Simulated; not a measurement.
The structure below was handed to an optimiser as a first guess. AlBF6, start arrangement: direct bond, ends staggered.

```xyz
8

Al     0.0000     0.0000    -0.9775
B      0.0000     0.0000     1.0725
F      1.6727     0.0000    -1.5863
F     -0.8363     1.4486    -1.5863
F     -0.8363    -1.4486    -1.5863
F      0.6625     1.1475     1.5547
F     -1.3250     0.0000     1.5547
F      0.6625    -1.1475     1.5547
```
Charge 0, spin multiplicity 1.

The numbers are results of PBE0-D3(BJ)/def2-TZVP, restricted as run, not measurements.

After 91 energy evaluations the energy has fallen by 136.8 kcal/mol and it ends as separated AlF3 + BF3 (closest contact F4···F6 9.5 Å), SMILES FB(F)F.[F][Al]([F])[F]. Against the start: No longer counted as bonds: Al1–B2 (2.05 → 9.96 Å). The end point (Cs): no bound minimum reached, the pieces drift apart.

Final geometry:
```xyz
8

Al     0.1364     0.0000    -4.9765
B     -0.1365     0.0000     4.9763
F      1.4775     0.0000    -5.9011
F     -0.5341     1.4106    -4.5133
F     -0.5341    -1.4106    -4.5133
F      0.5127     1.1354     4.8839
F     -1.4346     0.0000     5.1603
F      0.5127    -1.1354     4.8839
```

Another start of this set ends 19.1 kcal/mol lower at this level (three-dimensional, 8 bonds (1 Al with 4 neighbours, 1 B with 4 neighbours, 4 F with 1 neighbour, 2 F with 2 neighbours); C2v). Distances between the pieces and their soft modes are only loosely converged. Bonds are judged by distance (1.2 times the sum of covalent radii, 1.32 for bridging hydrogen, 1.5 where pieces are held stiffly; atoms across a flat four-ring of two O, N, S or halogen bridges, and doubly bridged s-block atoms, are not joined).
